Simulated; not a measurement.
Basis-set extrapolation for C₂H₃FSSi (`FC1[SiH2]C1=S`) (PBE0-D4/def2-TZVP geometry, frozen core, the Gaussian-basis code of the program). Multiplicity 1, RHF reference.

|  | def2-TZVPP | def2-QZVPP |
| --- | --- | --- |
| HF | -863.366447 | -863.394245 |
| MP2 correlation | -0.854267 | -0.922393 |
| CCSD(T) correlation | -0.930686 | not run |

Energies in hartree. Use E(X) = E(∞) + A·exp(−7.88·√X) for Hartree–Fock and E(X) = E(∞) + B·X^(−2.97) for correlation, with X = 3 and 4, and add CCSD(T) minus MP2 of the smaller set to the MP2 limit.

Q: What is the CCSD(T) energy at the basis-set limit?

A: HF limit: -863.394245 + (-0.027798) × 0.13774 = -863.39807. MP2 limit: -0.922393 + (-0.068126) × 0.74074 = -0.97286. Higher-order term: -0.930686 − (-0.854267) = -0.07642. Total: -864.44735 hartree, 94.3 kcal/mol below CCSD(T)/def2-TZVPP.

Wall-clock times of runs on this molecule (8 atoms): PBE0-D4/def2-TZVPP single point, 13 s; PBE0-D4/def2-TZVP vibrational analysis, 8.4 min. They ran on 2 threads of AMD EPYC. The hosts were shared with other jobs. The program was a development build.
